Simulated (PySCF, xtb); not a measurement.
1-butanol (C4H10O), SMILES CCCCO. The values are those of a single conformer.

Harmonic wavenumbers (cm⁻¹) from GFN2-xTB run with xtb at its own minimum, in rising order: 95, 103, 186, 233, 290, 396, 420, 778, 838, 939, 949, 1030, 1078, 1105, 1128, 1162, 1217, 1221, 1270, 1281, 1287, 1357, 1384, 1416, 1493, 1494, 1500, 1503, 1506, 2849, 2883, 2963, 2979, 2989, 3000, 3035, 3037, 3042, 3567.

Q: What does B3LYP-D3(BJ)/def2-SVP run with PySCF 2.14.0 give at its own minimum? (An estimate is asked for; the answer gives what the named calculation found.)

A: 115, 120, 187, 257, 284, 400, 445, 753, 818, 911, 952, 1015, 1070, 1093, 1125, 1185, 1240, 1241, 1304, 1307, 1313, 1388, 1405, 1462, 1466, 1471, 1475, 1486, 1512, 2947, 2977, 3012, 3023, 3029, 3045, 3077, 3102, 3108, 3831. Paired by order, the mean absolute difference is 35 cm⁻¹ and the zero-point energies are 84.3 and 85.7 kcal/mol.
